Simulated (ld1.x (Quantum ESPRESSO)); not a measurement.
## praseodymium: TM pseudisation with PBE, fully relativistic reference atom.

- Element: praseodymium (Pr)
- Generator: ld1.x (Quantum ESPRESSO) 7.5
- Type: norm-conserving Troullier–Martins (Kleinman–Bylander form)
- Functional: PBE
- Relativity: fully relativistic
- Frozen core: [Kr] 4d10 5s2
- Valence charge: 11
- Reference configuration: 4f2 5p6 5d0 6s0 6p0 (charge +3)
- Partial waves: 5p (bound): rc 1.55 bohr; 5d (bound, empty): rc 2.85 bohr; 4f (bound): rc 1.80 bohr; 6s (bound, empty): rc 3.15 bohr
- Local potential: the s channel
- Core correction: Bessel-smoothed model core inside 1.50 bohr

Open shells are filled in proportion to 2j + 1 (rel_dist='average').

All-electron outer shells of the reference configuration (PBE, scalar-relativistic, ld1.x):

| shell | level (eV) | outermost node (bohr) | outermost maximum (bohr) |
| --- | --- | --- | --- |
| 4d | -140.63 | 0.30 | 0.64 |
| 5s | -65.58 | 0.73 | 1.33 |
| 5p | -47.01 | 0.79 | 1.51 |
| 4f | -29.79 | – | 0.68 |
| 5d | -23.91 | 0.89 | 1.96 |
| 6s | -21.01 | 1.72 | 3.11 |
| 6p | -16.29 | 1.98 | 3.61 |

(1) Estimate the cutoffs (Ry, on a coarse ladder) from which the occupation-weighted sum of valence levels, in a spherical-Bessel basis at the reference potential, stays within 10 and 1 mRy of its value at 400 Ry.

(2) Does the potential have ghost states?

(3) Which valence shell sets the plane-wave cutoff?

Results:

(1) 110 Ry and 140 Ry.

(2) No extra level below or beside the all-electron valence levels (p1/2, p3/2, d3/2, d5/2, f5/2, f7/2, s tested).

(3) 4f: its level needs 120 Ry to come within 1 mRy, against 60 Ry for 5p.

Its largest configuration-test error is -1258 meV (4f3 5p6 5d0 6s0 6p2), which is poor. 2 of 7 tests not solved or not reliable.

The run behind this took 6.5 s (wall time) on one thread (processor not recorded).
